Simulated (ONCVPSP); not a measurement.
Lr ONCV: all-electron and pseudo phase curves

ONCVPSP 4.0.1 input, shortened (lines: element, Z, core and valence counts, functional; n l f; lmax; l rc ep ncon nbas qcut; lloc lpopt rc5 dvloc0; l nproj debl; icmod fcfact rcfact), LDA (Perdew-Zunger), scalar-relativistic:

```
  Lr 103.00   13    5        3      upf
    1    0    2.00
    2    0    2.00
    2    1    6.00
    3    0    2.00
    3    1    6.00
    3    2   10.00
    4    0    2.00
    4    1    6.00
    4    2   10.00
    4    3   14.00
    5    0    2.00
    5    1    6.00
    5    2   10.00
    5    3   14.00
    6    0    2.00
    6    1    6.00
    7    0    1.00
    7    1    2.00
    3
    0    1.85    0.00    3    7    5.90
    1    2.40    0.00    5    8    5.30
    2    2.35    0.13    4    8    3.70
    3    1.20    0.00    5   10   11.80
    4    4    0.85    0.00
    0    2    3.60
    1    2    3.60
    2    1    1.70
    3    2    0.90
    2    0.50    1.15
```

In the d channel the program set the typed energies aside and used 0.050 Ha.

The phase is arctan(r·R′/R) of the radial function R(r), unwrapped; energies in Ha, scanned from -4 to 5 Ha. A pole is an energy at which the radial function vanishes at the test radius. The pseudo phase is shifted by a multiple of π to meet the all-electron one at the reference energy, and phase errors are pseudo minus all-electron; the curves can meet again beyond the range given. Levels narrower than the energy grid can be missing from the lists of poles. Where the grid stepped over a known ghost or core level, its pole and its step of π were put in at the level’s energy.

Problem. For each channel, where are the poles, and over which energies does the pseudopotential scatter like the atom?

Solution.

| channel | radius (bohr) | reference energy (Ha) | poles, all-electron | poles, pseudo | unbroken range about the reference energy with phases within 0.05 rad | phase error 1 Ha above the reference energy (rad) |
| --- | --- | --- | --- | --- | --- | --- |
| s | 1.88 | -0.29 | -2.43 | -2.43 | the whole range | -0.002 |
| p | 2.43 | -0.10 | -1.06, 3.33 | -2.15, -1.06, 3.32 | above -2.1 | +0.001 |
| d | 2.39 | 0.05 | 0.72 | -0.50, 0.74 | -0.3 to 2.0 | +0.008 |
| f | 1.22 | -0.60 | 1.12 | 1.12 | the whole range | -0.000 |

Note: ghosts flagged at negative energy: s at -218.4 eV, p at -58.5 eV, d at -13.9 eV; no localised positive-energy state flagged. A true bound ghost makes a file unfit for plane-wave use.

Phases in the f channel:

```
E (Ha)  all-electron  pseudo
 -3.98         1.062   1.062
 -3.74         1.025   1.025
 -3.50         0.979   0.979
 -3.26         0.923   0.923
 -3.02         0.852   0.851
 -2.78         0.759   0.759
 -2.54         0.636   0.636
 -2.30         0.470   0.470
 -2.06         0.248   0.248
 -1.82        -0.031  -0.031
 -1.58        -0.340  -0.340
 -1.34        -0.627  -0.627
 -1.10        -0.859  -0.859
 -0.86        -1.034  -1.034
 -0.62        -1.165  -1.165
 -0.38        -1.264  -1.264
 -0.14        -1.340  -1.340
  0.10        -1.402  -1.402
  0.34        -1.452  -1.452
  0.58        -1.494  -1.495
  0.82        -1.531  -1.531
  1.06        -1.563  -1.563
  1.30        -1.593  -1.593
  1.54        -1.619  -1.619
  1.78        -1.644  -1.644
  2.02        -1.668  -1.668
  2.26        -1.691  -1.692
  2.50        -1.714  -1.714
  2.74        -1.737  -1.737
  2.98        -1.760  -1.761
  3.22        -1.785  -1.785
  3.46        -1.810  -1.810
  3.70        -1.837  -1.837
  3.94        -1.866  -1.867
  4.18        -1.898  -1.899
  4.42        -1.934  -1.935
  4.66        -1.975  -1.976
  4.90        -2.022  -2.024
```

Time and hardware: the ONCVPSP run behind this took 6.2 s of wall time on one thread (processor not recorded).
